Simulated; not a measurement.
Values are calculated unless marked as measured or tabulated.
All-electron atom: U1.7+ in [Hg] 5f3 6p(up 3, down 2.3) 7s2 (fractional occupations, a model configuration). Level of theory: scalar-relativistic Kohn-Sham, BLYP, spin-polarised, spherical densities, point nucleus; open shells are filled with parallel spins first (spin-orbit coupling, left out, can overturn this in heavy ions) (a radial shooting solver on a logarithmic mesh with Libxc functionals).

Normalised radial functions P(r) = r R(r), r in bohr:

r,5f up,7s up
0.001025,0.0000,0.0279
0.0014,0.0000,0.0336
0.001913,0.0000,0.0398
0.002634,0.0000,0.0460
0.003599,0.0000,0.0511
0.004916,0.0000,0.0536
0.006717,0.0000,0.0511
0.00925,0.0001,0.0404
0.01264,0.0003,0.0191
0.01726,0.0008,-0.0132
0.02377,0.0025,-0.0515
0.03248,0.0070,-0.0781
0.04437,0.0186,-0.0699
0.0611,0.0467,-0.0089
0.08348,0.1039,0.0775
0.114,0.2023,0.1108
0.1558,0.3316,0.0195
0.2146,0.4314,-0.1306
0.2931,0.3846,-0.1216
0.4004,0.1155,0.0935
0.5515,-0.3313,0.2226
0.7534,-0.7309,0.0029
1.029,-0.8974,-0.3082
1.417,-0.7977,-0.2489
1.936,-0.5504,0.1964
2.645,-0.2955,0.5915
3.614,-0.1194,0.6067
4.977,-0.0318,0.3327
6.799,-0.0051,0.0976
9.289,-0.0004,0.0131

5f up: eigenvalue -18.768 eV, 1 radial node at r = 0.438 bohr, <r> = 1.40 bohr, 90 % of the charge inside 2.23 bohr. 7s up: eigenvalue -14.959 eV, 6 radial nodes at r = 0.0154, 0.0632, 0.162, 0.356, 0.755, 1.71 bohr, <r> = 3.42 bohr, 90 % of the charge inside 4.85 bohr.

The run behind this took 0.4 s (wall time) on one thread (processor not recorded).
